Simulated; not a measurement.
Cm+, 95 electrons, occupied as [Rn] 5f7 7s2.

Calculated with a radial shooting solver on a logarithmic mesh with Libxc functionals: Dirac Kohn-Sham, LDA (Slater exchange, Perdew-Wang correlation), spin-unpolarised, spherical densities, finite nucleus; open shells are shared between the two j in proportion to 2j + 1; Fermi nuclear charge, rms radius 5.8153 fm.

Energy parts (hartree):
total: -31323.7837
kinetic: 39226.3593
electron-nucleus: -81627.0938
Hartree: 11579.3177
exchange-correlation: -502.3670

Orbitals (lengths in bohr, moments of r in powers of bohr; r(90%) holds 90 % of the orbital's charge):
| orbital | occ. | eigenvalue (hartree) | r(90%) | small-component weight |
|---|---|---|---|---|
| 1s1/2 | 2 | -4714.094 | 0.0238 | 1.40e-01 |
| 2s1/2 | 2 | -895.3870 | 0.0840 | 3.34e-02 |
| 2p1/2 | 2 | -866.0576 | 0.0725 | 3.37e-02 |
| 2p3/2 | 4 | -692.0827 | 0.0868 | 2.79e-02 |
| 3s1/2 | 2 | -229.4151 | 0.204 | 1.15e-02 |
| 3p1/2 | 2 | -215.7470 | 0.196 | 1.15e-02 |
| 3p3/2 | 4 | -175.2199 | 0.223 | 9.84e-03 |
| 3d3/2 | 4 | -153.3750 | 0.199 | 9.74e-03 |
| 3d5/2 | 6 | -145.3485 | 0.206 | 9.33e-03 |
| 4s1/2 | 2 | -60.16869 | 0.428 | 4.26e-03 |
| 4p1/2 | 2 | -53.87557 | 0.430 | 4.17e-03 |
| 4p3/2 | 4 | -43.07311 | 0.482 | 3.51e-03 |
| 4d3/2 | 4 | -33.01170 | 0.487 | 3.30e-03 |
| 4d5/2 | 6 | -31.05351 | 0.502 | 3.15e-03 |
| 4f5/2 | 6 | -17.79172 | 0.502 | 2.81e-03 |
| 4f7/2 | 8 | -17.26285 | 0.509 | 2.75e-03 |
| 5s1/2 | 2 | -13.94549 | 0.866 | 1.44e-03 |
| 5p1/2 | 2 | -11.40581 | 0.903 | 1.34e-03 |
| 5p3/2 | 4 | -8.69726 | 1.02 | 1.10e-03 |
| 5d3/2 | 4 | -4.95625 | 1.15 | 8.97e-04 |
| 5d5/2 | 6 | -4.55185 | 1.19 | 8.44e-04 |
| 6s1/2 | 2 | -2.33963 | 1.91 | 3.54e-04 |
| 6p1/2 | 2 | -1.58365 | 2.15 | 2.85e-04 |
| 6p3/2 | 4 | -1.14028 | 2.52 | 2.09e-04 |
| 5f5/2 | 3 | -0.56557 | 1.93 | 4.24e-04 |
| 5f7/2 | 4 | -0.51376 | 2.00 | 4.03e-04 |
| 7s1/2 | 2 | -0.39512 | 4.96 | 5.22e-05 |
| 6d3/2 | 0 | -0.34593 | 4.06 | 8.65e-05 |
| 6d5/2 | 0 | -0.31812 | 4.29 | 7.67e-05 |

The highest occupied level is 7s1/2 at -10.752 eV. The electron density at the nucleus is 8.633e+06 e/bohr^3. The density falls to 0.001 e/bohr^3 at r = 4.80 bohr.

The calculation behind this needed 0.24 s (wall time) on one thread (processor not recorded).
